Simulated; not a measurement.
Consider the ligand exchange at the Al–C bond: `C[CH2][Al]([OH])[O]C` + HCl → `C[O][Al]([OH])[Cl]` + `CC`.

Calculated with an electronic-structure code (gas phase, PBE0-D4/def2-TZVP geometries, no zero-point term in ΔE). CCSD(T)/CBS is the MP2 limit (def2-TZVPP, def2-QZVPP) plus CCSD(T) − MP2 in def2-TZVPP, frozen cores. This one scheme is used for every species. DFT in def2-TZVPP. B3LYP here is the variant with VWN-RPA as its local correlation; programs differ in this. HSE06 is defined as in plane-wave codes. One conformer a species, not always the lowest.

`C[CH2][Al]([OH])[O]C`:

Z-matrix (Å, degrees):
```
C
C 1 1.528
H 1 1.093 2 111.8
H 1 1.093 2 111.8 3 -119.9
H 1 1.094 2 111.9 3 120.1
Al 2 1.949 1 117.2 3 59.8
H 2 1.097 1 110.2 3 -62.9
H 2 1.097 1 110.2 3 -177.5
O 6 1.686 2 125.3 1 -0.2
O 6 1.696 2 117.8 1 179.8
C 9 1.392 6 140.6 2 -0.1
H 10 0.956 6 122.0 2 -180.0
H 11 1.096 9 110.3 6 121.4
H 11 1.096 9 110.3 6 -119.9
H 11 1.097 9 112.8 6 0.8
```

HCl:

Cartesian coordinates in Å:
```
Cl -0.515 -0.169 0.339
H 0.515 0.169 -0.339
```

`C[O][Al]([OH])[Cl]`:

Z-matrix (Å, degrees):
```
C
O 1 1.399
H 1 1.094 2 109.8
H 1 1.096 2 112.5 3 120.6
H 1 1.094 2 109.8 3 -118.7
Al 2 1.667 1 135.7 3 -120.3
Cl 6 2.092 2 120.2 1 -0.1
O 6 1.681 2 118.8 1 179.9
H 8 0.956 6 122.4 2 -179.9
```

`CC`:

```xyz
8

C     0.465    0.571    0.186
C    -0.465   -0.571   -0.186
H     0.262    0.938    1.195
H     1.512    0.258    0.155
H     0.354    1.415   -0.499
H    -0.262   -0.938   -1.195
H    -1.512   -0.258   -0.155
H    -0.354   -1.415    0.499
```

| level | ΔE (kJ/mol) | difference from CCSD(T)/CBS |
| --- | --- | --- |
| PBE-D4 | -164.5 | 9.4 |
| revPBE-D4 | -165.2 | 8.7 |
| BLYP-D4 | -167.9 | 6.0 |
| r2SCAN-D4 | -178.1 | -4.2 |
| B97M-V | -179.3 | -5.4 |
| PBE0-D4 | -171.2 | 2.7 |
| B3LYP-D4 | -173.1 | 0.8 |
| r2SCANh-D4 | -179.0 | -5.1 |
| r2SCAN0-D4 | -180.2 | -6.3 |
| HSE06-D4 | -171.3 | 2.6 |
| BHLYP-D4 | -181.4 | -7.5 |
| CAM-B3LYP-D4 | -173.9 | 0.0 |
| ωB97X-V | -174.3 | -0.4 |
| ωB97M-V | -172.2 | 1.7 |
| B2PLYP | -178.3 | -4.4 |
| PBE-QIDH | -178.5 | -4.6 |
| revPBE | -170.9 | 3.0 |
| r2SCAN | -179.4 | -5.5 |
| PBE0 | -174.1 | -0.2 |
| B3LYP | -177.6 | -3.7 |
| r2SCANh | -180.4 | -6.5 |
| r2SCAN0 | -181.7 | -7.8 |
| HSE06 | -174.1 | -0.2 |
| BHLYP | -184.8 | -10.9 |
| CAM-B3LYP | -176.9 | -3.0 |
| LC-ωPBE | -174.8 | -0.9 |
| RPA@PBE/def2-TZVPP | -166.5 | 7.4 |
| HF/def2-SVP | -195.6 | -21.7 |
| MP2/def2-SVP | -178.5 | -4.6 |
| CCSD/def2-SVP | -176.5 | -2.6 |
| CCSD(T)/def2-SVP | -174.0 | -0.1 |
| HF/def2-TZVPP | -197.9 | -24.0 |
| MP2/def2-TZVPP | -176.9 | -3.0 |
| SCS-MP2/def2-TZVPP | -178.1 | -4.2 |
| CCSD(T)/def2-TZVPP | -172.2 | 1.7 |
| HF/def2-QZVPP | -197.6 | -23.7 |
| MP2/def2-QZVPP | -177.8 | -3.9 |
| SCS-MP2/def2-QZVPP | -179.3 | -5.4 |
| MP2/CBS(def2) | -178.6 | -4.7 |
| CCSD/CBS(def2) | -176.6 | -2.7 |
| CCSD(T)/CBS | -173.9 | 0 |

(1) What do rigid-rotor, harmonic-oscillator terms from PBE0-D4/def2-TZVP frequencies (298.15 K, 1 bar) make of the CCSD(T)/CBS value? (Estimate.)

Largest T1 diagnostic among the species: 0.011.

Results:

(1) The program gave: ΔZPE = +12.8 kJ/mol, ΔH = -164.1 kJ/mol, ΔS = -5 J/(mol·K), ΔG = -162.6 kJ/mol. Modes under 50 cm⁻¹ make the entropy rough.

The D4 term adds +4.5 kJ/mol with B3LYP and +2.9 kJ/mol with PBE0; it sums over pairs of atoms, weighted by their polarisabilities, and B3LYP, whose exchange is more repulsive, gets the larger term. In def2-TZVPP, CCSD(T) changes the Hartree–Fock value by +25.7 kJ/mol (the triples alone add +2.8 kJ/mol) and MP2 changes it by +20.9 kJ/mol. From PBE to PBE0 (25 % exact exchange), in def2-TZVPP and without D4, ΔE moves by −6.4 kJ/mol.

CCSD(T)/CBS has its own doubt, a few kJ/mol and more with outer-core shells, so smaller differences from it don't rank the levels.

Wall-clock times of runs on species here (2 to 15 atoms): BLYP-D4/def2-TZVPP single point (4 runs), 0.2 to 3.5 s each on 2 to 4 threads, plus one NVIDIA H100 GPU for one of the runs; PBE0-D4/def2-TZVPP single point (4 runs), 0.2 to 4.1 s each on 2 to 4 threads, plus one NVIDIA H100 GPU for one of the runs; B3LYP-D4/def2-TZVPP single point (4 runs), 0.25 to 8.5 s each on 2 to 4 threads, plus one NVIDIA H100 GPU for one of the runs; LC-wPBE/def2-TZVPP single point (2 runs), 1.8 to 4.5 s each on 2 to 4 threads, plus one NVIDIA H100 GPU for one of the runs; MP2/def2-QZVPP single point (2 runs), 9 to 12 s each on 2 to 4 threads, plus one NVIDIA H100 GPU for one of the runs; CCSD(T)/def2-QZVPP single point (2 runs), 0.95 s to 4.8 min each on 2 threads. They ran on AMD EPYC 7R13 or Intel Xeon at 2.6 GHz (where recorded). Some hosts and some GPUs were shared with other jobs. The program was a development build.
